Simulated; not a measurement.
Relaxation of Ge(Me)3Cl (multiplicity 5). Method: PBE0/def2-TZVP, unrestricted.

Input:
```yaml
crystal:
  periodic: [false, false, false]
  atoms:
    - { symbol: C, position_ang: [-0.6405, 1.7273, -0.523] }
    - { symbol: Ge, position_ang: [0.0751, 0.0817, 0.3991] }
    - { symbol: C, position_ang: [1.8141, -0.4554, -0.3842] }
    - { symbol: C, position_ang: [-1.239, -1.3959, 0.414] }
    - { symbol: Cl, position_ang: [0.4588, 0.6633, 2.423] }
    - { symbol: H, position_ang: [-0.9064, 1.5306, -1.4992] }
    - { symbol: H, position_ang: [-1.5587, 2.1175, -0.0106] }
    - { symbol: H, position_ang: [0.1023, 2.5119, -0.4862] }
    - { symbol: H, position_ang: [2.3661, -1.1467, 0.2885] }
    - { symbol: H, position_ang: [1.6943, -0.9953, -1.3193] }
    - { symbol: H, position_ang: [2.4283, 0.3441, -0.56] }
    - { symbol: H, position_ang: [-1.7651, -1.428, -0.5692] }
    - { symbol: H, position_ang: [-2.0361, -1.2294, 1.1879] }
    - { symbol: H, position_ang: [-0.7931, -2.3258, 0.6393] }
basis:
  gaussian: { orbitals: def2-TZVP }
hamiltonian:
  xc: pbe0
magnetization:
  spin_polarized: true
  initial_magnetization: 4
relax:
  f_tol: 0.004
  max_steps: 150
  escape_saddle: false
```

Output:

```
[...]
these checks for a lower state are left out or cut short: starts, cluster_reference, orbital_swaps, neighbouring_geometries, increment
integrals: 0.18 GiB planned
1605 factors; their error is unknown
mean field: 2.19 GiB planned
mean field evaluation 2496: about -72279.2822 eV, gradient 1.4e-3 eV
mean field -72279.28222396 eV, -2656.2146290734 hartree, gradient 1.3e-8 eV, S^2 6.011037; 0 other end points of the search recorded, 0 dependent functions left out
the calculation of the forces begins
reference -72279.28226741 eV, -2656.2146306701 hartree; 40, 36 occupied and 192, 196 virtual orbitals, 1605 factors
relax step 147: F+E_penalty+E_count = -72279.28222396 eV  Δ(F+E_penalty+E_count) = +1.968e-3 eV  max|allowed force component| = 1.888e-1 eV/Å  Δτ_max = 0.1108 Å  (125 SCF iters, rejected (line search))
these checks for a lower state are left out or cut short: starts, cluster_reference, orbital_swaps, neighbouring_geometries, increment
integrals: 0.18 GiB planned
1605 factors; their error is unknown
mean field: 2.19 GiB planned
mean field -72279.28440617 eV, -2656.2147092683 hartree, gradient 1.2e-8 eV, S^2 6.010995; 0 other end points of the search recorded, 0 dependent functions left out
the calculation of the forces begins
reference -72279.28444962 eV, -2656.2147108647 hartree; 40, 36 occupied and 192, 196 virtual orbitals, 1605 factors
relax step 148: F+E_penalty+E_count = -72279.28440617 eV  Δ(F+E_penalty+E_count) = -2.145e-4 eV  max|allowed force component| = 2.620e-2 eV/Å  Δτ_max = 0.0541 Å  (122 SCF iters, accepted)
these checks for a lower state are left out or cut short: starts, cluster_reference, orbital_swaps, neighbouring_geometries, increment
integrals: 0.18 GiB planned
1605 factors; their error is unknown
mean field: 2.19 GiB planned
mean field evaluation 2528: about -72279.2842 eV, gradient 5.5e-4 eV
mean field -72279.28422523 eV, -2656.2147026187 hartree, gradient 1.2e-8 eV, S^2 6.011017; 0 other end points of the search recorded, 0 dependent functions left out
the calculation of the forces begins
reference -72279.28426870 eV, -2656.2147042162 hartree; 40, 36 occupied and 192, 196 virtual orbitals, 1605 factors
relax step 149: F+E_penalty+E_count = -72279.28422523 eV  Δ(F+E_penalty+E_count) = +1.809e-4 eV  max|allowed force component| = 7.205e-2 eV/Å  Δτ_max = 0.0539 Å  (121 SCF iters, rejected (line search))
these checks for a lower state are left out or cut short: starts, cluster_reference, orbital_swaps, neighbouring_geometries, increment
integrals: 0.18 GiB planned
1605 factors; their error is unknown
mean field: 2.19 GiB planned
mean field -72279.28453576 eV, -2656.2147140305 hartree, gradient 2.9e-8 eV, S^2 6.011001; 0 other end points of the search recorded, 0 dependent functions left out
the calculation of the forces begins
reference -72279.28457921 eV, -2656.2147156271 hartree; 40, 36 occupied and 192, 196 virtual orbitals, 1605 factors
relax step 150: F+E_penalty+E_count = -72279.28453576 eV  Δ(F+E_penalty+E_count) = -1.296e-4 eV  max|allowed force component| = 1.741e-2 eV/Å  Δτ_max = 0.0263 Å  (129 SCF iters, accepted)
Unfinished report: …
this run last wrote the structure of step 150 to last_step.txt
Error: geometry relaxation did not converge after 150 steps: max|allowed force component| = 1.74e-2 eV/Å (threshold 4.0e-3). Raise `relax.max_steps` over both its present limit and 150, loosen `relax.f_tol`, or start from a geometry closer to equilibrium. Where this run's directory can be resumed (`checkpoint.write`), a resume goes on for up to `relax.max_steps` more
```

The ground state of Ge(Me)3Cl is a closed-shell singlet. At multiplicity 5 the molecule comes apart during the relaxation: the Cl atom and one methyl group leave the Ge, so the last steps describe loosely held Ge(Me)2, CH3 and Cl fragments. The run did not converge; its last values are not results. Cause: geometry relaxation did not converge after 150 steps: max|allowed force component| = 1.74e-2 eV/Å (threshold 4.0e-3). Raise `relax.max_steps` over both its present limit and 150, loosen `relax.f_tol`, or start from a geometry closer to equilibrium. Where ….
